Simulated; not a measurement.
Reactions of B₂H₆OSi (`B[SiH](B)O`).

Isolated molecules relaxed with PBE0-D4/def2-TZVP; ΔE leaves out vibrations. CCSD(T)/CBS is the MP2 limit (def2-TZVPP, def2-QZVPP) plus CCSD(T) − MP2 in def2-TZVPP, frozen cores. Functionals use def2-TZVPP. For Ge outer-core shells are correlated without core-valence functions, which leaves a few kJ/mol of doubt a bond. Scalar relativity is left out up to krypton. One conformer a species, not always the lowest. Close contacts that the SMILES don't draw, and that count in the energies: H···Al 2.02 Å in `B[NH][Al]([F])[SH]`.

| reaction | PBE0-D4 (kcal/mol) | CCSD(T)/CBS(def2) (kcal/mol) |
| --- | --- | --- |
| `B[SiH](B)O` + `[NH2][Al]([F])[SH]` → `B[NH][Al]([F])[SH]` + `B[SiH2]O` | -33.5 | -34.0 |
| `B[SiH](B)O` + `CC(N)O` → `BNC(C)O` + `B[SiH2]O` | -40.1 | -41.2 |
| `B[SiH](B)O` + `[F][GeH]1[CH2][O]1` → `B[SiH](O)F` + `[BH2][GeH]1[CH2][O]1` | -29.8 | -32.5 |
| `B[SiH](B)O` + `O=COC[SiH2]Cl` → `B[SiH](O)C=O` + `BOC[SiH2]Cl` | -24.4 | -27.8 |
| `B[SiH](B)O` + `B1N[SiH2]1` → `BN1B[SiH2]1` + `B[SiH2]O` | -23.9 | -25.6 |
| `B[SiH](B)O` + `[OH][Al]([F])[O][SiH3]` → `B[O][Al]([OH])[F]` + `B[SiH](O)[SiH3]` | -15.7 | -12.5 |
| `B[SiH](B)O` + `O=CCC1CO1` → `B[SiH](O)C=O` + `BCC1CO1` | -4.6 | -5.9 |

Largest T1 diagnostic: 0.018, for `[BH2][GeH]1[CH2][O]1`.

Wall times of runs on species here (7 to 13 atoms): PBE0-D4/def2-TZVPP single point (19 runs), 1.6 to 5.5 s each; PBE0-D4/def2-TZVP vibrational analysis (15 runs), 46 s to 4.7 min each. They ran on 2 to 4 threads of various Arm Neoverse and Intel Xeon processors (where recorded). Some hosts were shared, so the times are rough. The program was a development build.
